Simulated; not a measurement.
Species: the nobelium ion No+. Configuration: [Rn] 5f14 7s1 (the NIST ground configuration). Calculated with a radial shooting solver on a logarithmic mesh with Libxc functionals: non-relativistic Kohn-Sham, BLYP, spin-unpolarised, spherical densities, point nucleus; relativity is left out, which matters for an element this heavy.

Unscreened Slater integrals over Kohn-Sham orbitals (eV).

F0(7s,7s): 6.0019
F0(7s,5f): 7.7554
G3(7s,5f): 0.26215
F0(7s,6p): 7.4434
G1(7s,6p): 0.51662
F0(7s,6s): 7.5336
G0(7s,6s): 0.29233
F0(5f,5f): 25.544
F2(5f,5f): 12.685
F4(5f,5f): 8.3056
F6(5f,5f): 6.1108
F0(5f,6p): 17.244
F2(5f,6p): 6.5677
G2(5f,6p): 3.4174
G4(5f,6p): 2.6162
F0(5f,6s): 18.999
G3(5f,6s): 3.8898
F0(6p,6p): 14.519
F2(6p,6p): 7.9106
F0(6p,6s): 15.393
G1(6p,6s): 10.556
F0(6s,6s): 16.484

The run behind this needed 0.1 s on one thread (processor not recorded).
